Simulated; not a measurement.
Polarisability of neutral protactinium, [Rn] 5f2 6d1 7s2, at imaginary frequency. Calculated with a radial shooting solver on a logarithmic mesh with Libxc functionals: scalar-relativistic Kohn-Sham, LDA (Slater exchange, Perdew-Wang correlation), spin-unpolarised, spherical densities, finite nucleus; Fermi nuclear charge, rms radius 5.6995 fm. Response by self-consistent Sternheimer equations with the Hartree and adiabatic LDA kernel, the relativistic mass of each level held fixed and spin-orbit coupling left out.

w (hartree),alpha1(iw) (bohr^3)
0.00266,156.5
0.0143,153.8
0.0360,142.2
0.0697,119.1
0.118,88.67
0.186,59.49
0.280,37.81
0.413,23.81
0.605,15.06
0.892,9.401
1.35,5.568
2.12,3.007
3.59,1.414
6.94,0.5148
17.5,0.1147

Static values: alpha1 = 156.9 bohr^3 (23.26 angstrom^3; uncoupled 3508). C6 = 2655, triple-dipole C9 = 285500 atomic units. One-pole (London) frequency 4 C6 / (3 alpha1^2) = 0.144 hartree, against 0.092 for minus the highest occupied eigenvalue. Recommended static value: 154 bohr^3 (Schwerdtfeger and Nagle, 2023 table).

Beside tabulated values, note that spin-unpolarised runs miss the spin-polarisation part of the exchange energy of open shells.

Cost: the calculation behind this took 2.3 s of wall time on one thread (processor not recorded).
